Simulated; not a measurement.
In2+, 47 electrons, occupied as [Kr] 4d10 5s0.75 5d0.25 (fractional occupations, a model configuration). Method: Dirac Kohn-Sham, BLYP, spin-unpolarised, spherical densities, finite nucleus; open shells are shared between the two j in proportion to 2j + 1; Fermi nuclear charge, rms radius 4.6156 fm; computed with a radial shooting solver on a logarithmic mesh with Libxc functionals.

Spin-orbit splittings of the eigenvalues, e(l+1/2) - e(l-1/2), with zeta = 2 splitting/(2l+1) and mean radii in bohr:

shell,occ.,splitting (eV),zeta (eV),<r> j=l-1/2,<r> j=l+1/2
2p,6,211.0,140.7,0.1084,0.1137
3p,6,38.10,25.40,0.3395,0.3506
3d,10,7.807,3.123,0.3223,0.3259
4p,6,6.682,4.455,0.9004,0.9308
4d,10,0.8773,0.3509,1.156,1.171
5d,0.25,0.05329,0.02131,4.358,4.388

Timing: the calculation behind this needed 0.17 s of wall time on one thread (processor not recorded).
